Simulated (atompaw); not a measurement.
# Building the PAW (atompaw) potential for selenium (PBEsol, scalar-relativistic).

Se (Z = 34), PAW, made with atompaw 4.2.0.5 (PBEsol, scalar-relativistic). Core [Ar] 3d10, reference 4s2 4p2 (charge +2). Waves: 4s (bound): rc 1.20 bohr; 4s channel at 1.7 Ry: rc 1.35 bohr; 4p (bound): rc 1.30 bohr; 4p channel at -1.2 Ry: rc 1.35 bohr; 4d channel at 0.3 Ry: rc 1.35 bohr. Local part: bessel scheme, radius 1.05 bohr. Core correction: smooth core density matched at 1.15 bohr. Augmentation charge: sinc compensation charge, radius 1.15 bohr; PAW radius 1.35 bohr; waves and projectors: custom polynom vanderbiltortho.

All-electron outer shells of the reference configuration (PBEsol, scalar-relativistic, ld1.x):

```
shell  level (eV)  outermost node (bohr)  outermost maximum (bohr)
   4s      -37.67                   0.70                      1.47
   4p      -25.49                   0.73                      1.69
```

Problem. Estimate the cutoffs (Ry, on a coarse ladder) from which the occupation-weighted sum of valence levels, in a spherical-Bessel basis at the reference potential, stays within 10 and 1 mRy of its value at 400 Ry.

Solution. 25 Ry and 70 Ry.

Problem. Does the potential have ghost states?

Solution. Ghost states, extra bound levels that the all-electron valence spectrum of the same l lacks: p at -58.2 eV, s at -37.0 eV. A true bound ghost makes a file unfit for plane-wave use.

Problem. Is the overlap operator S = 1 + Σ q|β⟩⟨β| positive definite (Bessel basis up to 400 Ry)?

Solution. Yes: its lowest eigenvalue is 0.06 (s channel).

Cost: the atompaw run behind this took 4 s on one thread (processor not recorded).
